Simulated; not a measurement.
Coulomb parameter of the 5f shell of the berkelium ion Bk2+ in the model configuration [Rn] 5f8 6d1, as a second difference U = [E(n + 1) + E(n - 1) - 2 E(n)] / (1)^2 with all orbitals relaxed. "Bare": the charge of the atom changes with n. "Screened": the 6d shell takes up the change at fixed total charge, which measures U(5f,5f) + U(6d,6d) - 2 U(5f,6d). Method: Dirac Kohn-Sham, LDA (Slater exchange, Perdew-Wang correlation), spin-unpolarised, spherical densities, finite nucleus; open shells are shared between the two j in proportion to 2j + 1; Fermi nuclear charge, rms radius 5.82 fm (estimated from 0.836 A^(1/3) + 0.57 fm); computed with a radial shooting solver on a logarithmic mesh with Libxc functionals. Estimate both.

Answer. U(bare) = 13.529 eV, U(screened by 6d) = 2.664 eV.

Cost: 5 timed runs behind this took 0.17 to 0.19 s of wall time each (median 0.18 s), on one thread (processor not recorded).
